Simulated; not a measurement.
Consider the isomerisation: `C=N[SiH](C)[SiH3]` → `C/C([SiH3])=N\[SiH3]`.

Program: an electronic-structure code. Geometries: PBE0-D4/def2-TZVP. ΔE: electronic, gas phase. CBS: MP2 limit from def2 TZ/QZ plus the TZ coupled-cluster correction, frozen cores. Functionals use def2-TZVPP. B3LYP here is the variant with VWN-RPA as its local correlation; programs differ in this. Each species was taken in one conformer, which may not be the lowest.

`C=N[SiH](C)[SiH3]`:

```xyz
14

C    -2.171   -0.884    0.520
N    -1.595    0.233    0.528
Si    0.136    0.478    0.529
C     1.145   -1.090    0.733
Si    0.633    1.551   -1.494
H    -1.651   -1.855    0.535
H    -3.266   -0.941    0.497
H     0.419    1.401    1.663
H     0.896   -1.602    1.667
H     0.986   -1.786   -0.094
H     2.210   -0.844    0.762
H     0.288    0.662   -2.638
H     2.091    1.853   -1.571
H    -0.121    2.824   -1.637
```

`C/C([SiH3])=N\[SiH3]`:

Z-matrix (Å, degrees):
```
C
C 1 1.500
H 1 1.095 2 109.9
H 1 1.095 2 109.9 3 -116.4
H 1 1.091 2 112.3 3 121.8
Si 2 1.911 1 120.1 3 57.8
N 2 1.266 1 126.4 3 -121.9
H 6 1.484 2 108.4 1 -117.2
H 6 1.490 2 111.8 1 2.9
H 6 1.484 2 108.5 1 123.4
Si 7 1.733 2 134.1 1 0.1
H 11 1.484 7 106.7 2 -121.4
H 11 1.495 7 117.2 2 -0.1
H 11 1.484 7 106.7 2 121.3
```

```tsv
level	ΔE (kJ/mol)
PBE0	45.7
B3LYP	37.2
HF/def2-QZVPP	32.4
MP2/CBS(def2)	36.5
```

Question: What does CCSD(T)/CBS give? (Estimate.)

Answer: The calculation gave: +40.4 kJ/mol. The listed levels differ from it by 5.3, -3.2, -8.0, -3.9 kJ/mol.

Largest T1 diagnostic among the species: 0.013.

In def2-TZVPP, CCSD(T) changes the Hartree–Fock value by +7.1 kJ/mol (the triples alone add −0.4 kJ/mol) and MP2 changes it by +3.2 kJ/mol.

CCSD(T)/CBS has its own doubt, a few kJ/mol and more with outer-core shells, so smaller differences from it don't rank the levels.

Wall times of runs on species here (14 atoms): PBE0-D4/def2-TZVPP single point (2 runs), 2.1 to 7 s each; MP2/def2-QZVPP single point (2 runs), 21 to 60 s each; PBE0-D4/def2-TZVP relaxation (2 runs), 21 to 65 s each; CCSD(T)/def2-TZVPP single point (2 runs), 2.8 to 22 min each. They ran on 4 threads of Arm Neoverse N1 or Intel Xeon 6975P-C. The hosts were shared with other jobs. The program was a development build.
